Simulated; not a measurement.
Species: Rg. Configuration: [Rn] 5f14 6d10 7s1 (a chosen configuration; the ground configuration is not known).

Calculated with a radial shooting solver on a logarithmic mesh with Libxc functionals: Dirac Kohn-Sham, RPBE, spin-unpolarised, spherical densities, point nucleus.

Energy parts (eV):
part                       energy
total                 -1261191.55
kinetic                1824524.00
electron-nucleus      -3517457.59
Hartree                 450645.20
exchange-correlation    -18903.17

Orbitals (lengths in bohr, moments of r in powers of bohr; <r^-3> diverges for s and p1/2; r(90%) holds 90 % of the orbital's charge):
orbital,occ.,eigenvalue (eV),<1/r>,r(90%),<r^-3>,<r^4>
1s1/2,2,-188168.1,187.6,0.0189,-,6.450e-08
2s1/2,2,-38064.79,49.95,0.0658,-,7.800e-06
2p1/2,2,-36841.34,49.51,0.0558,-,4.152e-06
2p3/2,4,-26485.59,28.44,0.0735,71520,0.00001223
3s1/2,2,-10155.55,17.40,0.161,-,0.0002823
3p1/2,2,-9617.013,17.19,0.154,-,0.0002310
3p3/2,4,-7117.178,11.57,0.186,19350,0.0005032
3d3/2,4,-6364.555,11.47,0.165,3504,0.0003032
3d5/2,6,-5935.391,10.64,0.173,2350,0.0003691
4s1/2,2,-2877.452,7.361,0.333,-,0.005330
4p1/2,2,-2625.883,7.208,0.332,-,0.005202
4p3/2,4,-1916.641,5.302,0.392,5649,0.01016
4d3/2,4,-1551.841,5.134,0.388,998.7,0.009660
4d5/2,6,-1436.975,4.836,0.404,645.8,0.01134
4f5/2,6,-957.9367,4.621,0.387,175.1,0.009373
4f7/2,8,-924.2914,4.510,0.394,158.8,0.01010
5s1/2,2,-733.3097,3.379,0.648,-,0.07822
5p1/2,2,-624.0085,3.249,0.666,-,0.08672
5p3/2,4,-423.0187,2.513,0.786,1593,0.1688
5d3/2,4,-271.3439,2.308,0.849,253.2,0.2267
5d5/2,6,-242.9396,2.185,0.886,160.1,0.2692
6s1/2,2,-126.1635,1.484,1.34,-,1.425
6p1/2,2,-88.1722,1.358,1.45,-,1.977
5f5/2,6,-65.3024,1.800,1.09,31.38,0.6332
5f7/2,8,-59.4886,1.753,1.12,27.90,0.7035
6p3/2,4,-48.0118,1.036,1.82,292.8,4.811
7s1/2,1,-8.4634,0.5031,3.79,-,91.03
6d3/2,4,-8.0669,0.7431,2.70,25.92,25.03
6d5/2,6,-5.3493,0.6741,3.03,14.46,41.34
7p1/2,0,-2.3053,0.3567,5.71,-,465.2

The highest occupied level is 6d5/2 at -5.349 eV. The density falls to 0.001 e/bohr^3 at r = 4.37 bohr. Summed over all electrons, <r^2> = 78.84 bohr^2, which gives a Langevin (diamagnetic) susceptibility term of -62.4 x 10^-6 cm^3/mol.

Time and hardware: the calculation behind this needed 4.9 s of wall time on one thread (processor not recorded).
